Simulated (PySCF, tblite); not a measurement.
Isomers of C4H9ClO3Si. Computed with GFN2-xTB (tblite): harmonic, unscaled wavenumbers at the GFN2-xTB geometry, gas phase. This tight-binding method is rough: wavenumbers can miss measured ones by several per cent, in bad cases by 10 to 20. Modes of hydrogen on silicon can be 10 to 20 % off. One conformer each.

Electronic energies: PBE0/pcSseg-1 single points on the GFN2-xTB geometries (PySCF, gas phase).

| SMILES | electronic energy, lowest = 0 (kJ/mol) |
| --- | --- |
| CO[Si]1(Cl)COCOC1 | 152.9 |
| CCO[Si](O)(O)/C=C\Cl | 2.2 |
| CO[C@@H]1[C@@H](Cl)[C@@H]1O[SiH2]O | 263.0 |
| C=CCO[Si](O)(O)CCl | 21.1 |
| CO[C@@H]1[C@H](Cl)[C@@H]1O[SiH2]O | 276.0 |
| CO[C@@H]1CO[Si@H](CCl)O1 | 159.3 |
| CCO[Si](O)(O)/C=C/Cl | 0.0 |

How do GFN2-xTB zero-point energies change the relative energies?

| SMILES | ZPE (kJ/mol) | of it from modes above 1550 cm⁻¹ | electronic (kJ/mol) | with ZPE, lowest = 0 (kJ/mol) | lowest mode (cm⁻¹) | rings |
| --- | --- | --- | --- | --- | --- | --- |
| CCO[Si](O)(O)/C=C/Cl | 340.9 | 180.4 | 0.0 | 0.0 | 25 | 0 |
| CCO[Si](O)(O)/C=C\Cl | 340.6 | 180.0 | 2.2 | 1.9 | 11 | 0 |
| C=CCO[Si](O)(O)CCl | 339.0 | 180.5 | 21.1 | 19.2 | 17 | 0 |
| CO[Si]1(Cl)COCOC1 | 349.8 | 157.8 | 152.9 | 161.8 | 41 | 1 |
| CO[C@@H]1CO[Si@H](CCl)O1 | 345.0 | 155.7 | 159.3 | 163.3 | 20 | 1 |
| CO[C@@H]1[C@@H](Cl)[C@@H]1O[SiH2]O | 332.5 | 156.1 | 263.0 | 254.7 | 39 | 1 |
| CO[C@@H]1[C@H](Cl)[C@@H]1O[SiH2]O | 332.8 | 155.8 | 276.0 | 267.9 | 39 | 1 |

The zero-point energies span 17.3 kJ/mol, from `CO[C@@H]1[C@@H](Cl)[C@@H]1O[SiH2]O` to `CO[Si]1(Cl)COCOC1`. The order is unchanged.

And how do the electronic energies of GFN2-xTB itself compare?

`CCO[Si](O)(O)/C=C/Cl` 0.0; `CCO[Si](O)(O)/C=C\Cl` 3.9; `C=CCO[Si](O)(O)CCl` 36.0; `CO[Si]1(Cl)COCOC1` 120.7; `CO[C@@H]1CO[Si@H](CCl)O1` 49.4; `CO[C@@H]1[C@@H](Cl)[C@@H]1O[SiH2]O` 91.9; `CO[C@@H]1[C@H](Cl)[C@@H]1O[SiH2]O` 107.5 kJ/mol, lowest = 0. Against the energies above, taken from the same isomer `CCO[Si](O)(O)/C=C/Cl`, the largest difference is 171.1 kJ/mol.

What do entropy and thermal enthalpy add at 298.15 K and 1 bar (rigid rotor, harmonic oscillator, one conformer each)?

```csv
SMILES,point group,symmetry number,S (J/(mol K)),H − H(0) (kJ/mol),ZPE + H − H(0) − TS (kJ/mol)
CCO[Si](O)(O)/C=C/Cl,C1,1,487.1,36.55,232.2
CO[Si]1(Cl)COCOC1,C1,1,441.1,31.45,249.8
CO[C@@H]1[C@@H](Cl)[C@@H]1O[SiH2]O,C1,1,445.6,32.44,232.1
CO[C@@H]1[C@H](Cl)[C@@H]1O[SiH2]O,C1,1,442.8,32.15,232.9
```

Not tabulated: `CCO[Si](O)(O)/C=C\Cl` (lowest mode only 11 cm⁻¹); `C=CCO[Si](O)(O)CCl` (lowest mode only 17 cm⁻¹); `CO[C@@H]1CO[Si@H](CCl)O1` (lowest mode only 20 cm⁻¹).

Wall-clock times with 18 atoms in the input: PBE0/pcSseg-1 NMR shielding in PySCF (7 runs), 38 to 84 s each. They ran on one thread of various Arm Neoverse and Intel Xeon processors. The times give a sense of scale. The hosts were shared with other jobs.
